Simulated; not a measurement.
Molecular dynamics of CH$_{5}$AlCl$_{2}$

Input file:

```yaml
crystal:
  periodic: [false, false, false]
  atoms:
    - { symbol: Al, position_ang: [-0.051643, 0.412648, -0.136924] }
    - { symbol: Cl, position_ang: [0.037092, -0.010683, 2.271788] }
    - { symbol: C, position_ang: [1.677226, 0.054925, -0.949439] }
    - { symbol: H, position_ang: [1.806972, -1.01555, -1.129992] }
    - { symbol: H, position_ang: [1.765475, 0.560564, -1.915594] }
    - { symbol: H, position_ang: [2.503926, 0.392333, -0.320197] }
    - { symbol: Cl, position_ang: [-1.88113, -0.327621, -0.884697] }
    - { symbol: H, position_ang: [-0.264752, 1.904109, 0.596632] }
    - { symbol: H, position_ang: [-0.168466, 1.269475, 1.582621] }
basis:
  gaussian: { orbitals: def2-SVP }
hamiltonian:
  xc: hf
md:
  timestep: 0.5
  n_steps: 200
  ensemble: nve
  temperature: 100.0
  initial_velocities: maxwell_boltzmann
  seed: 9913
```

Launched with:

```bash
$ dft run input.yaml --threads 1 --pin off --max-ram 2048MiB --backend cpu --events-out ev --progress --plain --runs-dir out
```

It starts at the highest image of a converged band, a first-order saddle point between two minima.

Output, in part (one step line in 7, the closing report, with atoms numbered from 0):

```
md step     0: t =     0.00 fs  T =   100.0 K  F+E_penalty+E_count = -32690.74988399 eV  E_kin = 0.090482 eV  conserved = -32690.65940199 eV  (33 SCF iters)
md step     7: t =     3.50 fs  T =    63.8 K  F+E_penalty+E_count = -32690.71685037 eV  E_kin = 0.057759 eV  conserved = -32690.65909181 eV  (26 SCF iters)
md step    14: t =     7.00 fs  T =    84.9 K  F+E_penalty+E_count = -32690.73574441 eV  E_kin = 0.076808 eV  conserved = -32690.65893682 eV  (27 SCF iters)
md step    21: t =    10.50 fs  T =   277.3 K  F+E_penalty+E_count = -32690.91093214 eV  E_kin = 0.250927 eV  conserved = -32690.66000490 eV  (33 SCF iters)
md step    28: t =    14.00 fs  T =   461.8 K  F+E_penalty+E_count = -32691.07729907 eV  E_kin = 0.417879 eV  conserved = -32690.65942024 eV  (33 SCF iters)
md step    35: t =    17.50 fs  T =   828.3 K  F+E_penalty+E_count = -32691.40763797 eV  E_kin = 0.749487 eV  conserved = -32690.65815070 eV  (33 SCF iters)
md step    42: t =    21.00 fs  T =  1219.6 K  F+E_penalty+E_count = -32691.76267834 eV  E_kin = 1.103531 eV  conserved = -32690.65914777 eV  (32 SCF iters)
md step    49: t =    24.50 fs  T =  1453.9 K  F+E_penalty+E_count = -32691.97442992 eV  E_kin = 1.315531 eV  conserved = -32690.65889870 eV  (32 SCF iters)
md step    56: t =    28.00 fs  T =  1695.6 K  F+E_penalty+E_count = -32692.19737519 eV  E_kin = 1.534179 eV  conserved = -32690.66319630 eV  (32 SCF iters)
md step    63: t =    31.50 fs  T =  1804.0 K  F+E_penalty+E_count = -32692.29274510 eV  E_kin = 1.632262 eV  conserved = -32690.66048347 eV  (31 SCF iters)
md step    70: t =    35.00 fs  T =  1918.7 K  F+E_penalty+E_count = -32692.40098674 eV  E_kin = 1.736115 eV  conserved = -32690.66487206 eV  (32 SCF iters)
md step    77: t =    38.50 fs  T =  1800.1 K  F+E_penalty+E_count = -32692.29098930 eV  E_kin = 1.628785 eV  conserved = -32690.66220391 eV  (31 SCF iters)
md step    84: t =    42.00 fs  T =  1681.6 K  F+E_penalty+E_count = -32692.18550572 eV  E_kin = 1.521505 eV  conserved = -32690.66400056 eV  (31 SCF iters)
md step    91: t =    45.50 fs  T =  1587.0 K  F+E_penalty+E_count = -32692.09968362 eV  E_kin = 1.435947 eV  conserved = -32690.66373682 eV  (31 SCF iters)
md step    98: t =    49.00 fs  T =  1639.2 K  F+E_penalty+E_count = -32692.14547052 eV  E_kin = 1.483165 eV  conserved = -32690.66230517 eV  (32 SCF iters)
md step   105: t =    52.50 fs  T =  1830.4 K  F+E_penalty+E_count = -32692.32110454 eV  E_kin = 1.656195 eV  conserved = -32690.66490963 eV  (32 SCF iters)
md step   112: t =    56.00 fs  T =  1828.3 K  F+E_penalty+E_count = -32692.31521619 eV  E_kin = 1.654274 eV  conserved = -32690.66094245 eV  (33 SCF iters)
md step   119: t =    59.50 fs  T =  1830.1 K  F+E_penalty+E_count = -32692.31986550 eV  E_kin = 1.655877 eV  conserved = -32690.66398881 eV  (31 SCF iters)
md step   126: t =    63.00 fs  T =  1718.6 K  F+E_penalty+E_count = -32692.21431453 eV  E_kin = 1.554993 eV  conserved = -32690.65932200 eV  (32 SCF iters)
md step   133: t =    66.50 fs  T =  1687.3 K  F+E_penalty+E_count = -32692.18832432 eV  E_kin = 1.526692 eV  conserved = -32690.66163196 eV  (31 SCF iters)
md step   140: t =    70.00 fs  T =  1501.9 K  F+E_penalty+E_count = -32692.01717272 eV  E_kin = 1.358939 eV  conserved = -32690.65823322 eV  (25 SCF iters)
md step   147: t =    73.50 fs  T =  1408.5 K  F+E_penalty+E_count = -32691.93232377 eV  E_kin = 1.274421 eV  conserved = -32690.65790231 eV  (26 SCF iters)
md step   154: t =    77.00 fs  T =  1267.7 K  F+E_penalty+E_count = -32691.80469620 eV  E_kin = 1.147029 eV  conserved = -32690.65766733 eV  (25 SCF iters)
md step   161: t =    80.50 fs  T =  1205.9 K  F+E_penalty+E_count = -32691.74655078 eV  E_kin = 1.091165 eV  conserved = -32690.65538535 eV  (26 SCF iters)
md step   168: t =    84.00 fs  T =  1193.9 K  F+E_penalty+E_count = -32691.73762037 eV  E_kin = 1.080229 eV  conserved = -32690.65739095 eV  (26 SCF iters)
md step   175: t =    87.50 fs  T =  1258.5 K  F+E_penalty+E_count = -32691.79466747 eV  E_kin = 1.138724 eV  conserved = -32690.65594353 eV  (33 SCF iters)
md step   182: t =    91.00 fs  T =  1257.5 K  F+E_penalty+E_count = -32691.79555747 eV  E_kin = 1.137790 eV  conserved = -32690.65776704 eV  (34 SCF iters)
md step   189: t =    94.50 fs  T =  1339.5 K  F+E_penalty+E_count = -32691.87077442 eV  E_kin = 1.212012 eV  conserved = -32690.65876267 eV  (33 SCF iters)
md step   196: t =    98.00 fs  T =  1376.1 K  F+E_penalty+E_count = -32691.90366180 eV  E_kin = 1.245161 eV  conserved = -32690.65850033 eV  (34 SCF iters)
md step   200: t =   100.00 fs  T =  1476.1 K  F+E_penalty+E_count = -32691.99658604 eV  E_kin = 1.335648 eV  conserved = -32690.66093821 eV  (35 SCF iters)
Total energy: -32691.99658604 eV, -1201.4087151059 hartree
Atom 0 at     0.128892    -0.325837     0.160069 Å, force    -1.599574     1.535518    -1.165902 eV/Å
Atom 1 at     0.034094    -0.188386     2.227165 Å, force     0.031376    -0.388987     0.436432 eV/Å
Atom 2 at     1.598959     0.372827    -0.929013 Å, force     0.066868    -0.616652    -0.434522 eV/Å
Atom 3 at     2.618794    -0.045685    -0.935978 Å, force    -0.403371     0.238817     0.470205 eV/Å
Atom 4 at     1.223787     0.208347    -1.933380 Å, force    -0.068667     0.034890    -0.488570 eV/Å
Atom 5 at     1.624545     1.466562    -0.816460 Å, force     0.115306    -0.248811     0.288263 eV/Å
Atom 6 at    -1.900800    -0.105688    -0.858669 Å, force     1.858074    -0.554781     0.894085 eV/Å
Atom 7 at    -1.494802     7.837688    -2.134789 Å, force     0.151208     0.554107    -1.854949 eV/Å
Atom 8 at    -1.431822     8.067848    -2.905097 Å, force    -0.151219    -0.554101     1.854958 eV/Å
Dipole moment:     0.593856    -0.277136    -0.145697 e Å
```

All steps were run. The conserved energy stayed within 0.62 meV per atom of its start (net change -0.17 meV per atom), so the integration is sound. The kinetic energy rose, since the run started high on the potential surface and went downhill. It ends in pieces (CH3AlCl2 + H2), so much of that is their flight and rotation, not heat. A run of 0.1 ps of so small a system gives no equilibrium averages. The orbitals stay closed-shell, which can raise the energy where a bond breaks towards radicals; this wasn't checked here.

Between its relaxed ends the band would form Al1–H8, Cl2–H9 and break Al1–Cl2, H8–H9. These pairs go: Al1–H8 1.68 → 8.63 Å, Cl2–H9 1.47 → 9.83 Å, Al1–Cl2 2.45 → 2.07 Å, H8–H9 1.18 → 0.81 Å. In the last frame they stand as before the step (other bonds may differ from the relaxed reactants and products). It ends as CH3AlCl2 + H2. Pairs count as bonded within 1.25 times the sum of covalent radii (0.12 Å more for H–H).

Last frame:

```xyz
9
Properties=species:S:1:pos:R:3
Al 0.129 -0.326 0.160
Cl 0.034 -0.188 2.227
C 1.599 0.373 -0.929
H 2.619 -0.046 -0.936
H 1.224 0.208 -1.933
H 1.625 1.467 -0.817
Cl -1.901 -0.106 -0.859
H -1.495 7.838 -2.135
H -1.432 8.068 -2.905
```

The run took 5 min on 1 thread of Intel(R) Xeon(R) Platinum 8488C (Sapphire Rapids) (shared host), peak memory 0.19 GiB.
